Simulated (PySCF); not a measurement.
C2H8FNSi, SMILES C[Si](C)(N)F. Atoms are numbered in the order given.

```xyz
13

C     -0.5704    -0.8003    -1.5654
Si     0.0157     0.0234     0.0000
C     -0.5704    -0.8003     1.5654
N     -0.4819     1.6706     0.0000
F      1.6563    -0.1162     0.0000
H     -1.6705    -0.8090    -1.6183
H     -0.1895    -0.2745    -2.4560
H     -0.2124    -1.8409    -1.6158
H     -0.1895    -0.2745     2.4560
H     -1.6705    -0.8090     1.6183
H     -0.2124    -1.8409     1.6158
H     -0.3810     2.2381     0.8350
H     -0.3810     2.2381    -0.8350
```
Charge 0, spin multiplicity 1.

Geometry optimised at ωB97X-D3(BJ)/def2-SVP. This is a generated structure with no PubChem entry under its InChIKey; it may be hypothetical. The values are those of a single conformer.

Vertical ionisation energy (IE) and electron affinity (EA) in eV. Rows of orbital energies are one-electron estimates. Where ΔSCF, EOM or ADC give a negative EA the extra electron is unbound and the value depends on the basis.

```tsv
level	IE	EA
−ε(HOMO), −ε(LUMO), ωB97X/def2-TZVP (PySCF)	(withheld)	(withheld)
−ε(HOMO), −ε(LUMO), PBE/def2-TZVP (PySCF)	6.21	0.02
```

Problem. What belongs in the gaps? (An estimate is asked for; the answer gives what the named calculation found.)

Solution. 
- −ε(HOMO), −ε(LUMO), ωB97X/def2-TZVP (PySCF), IE: 10.25
- −ε(HOMO), −ε(LUMO), ωB97X/def2-TZVP (PySCF), EA: -2.75
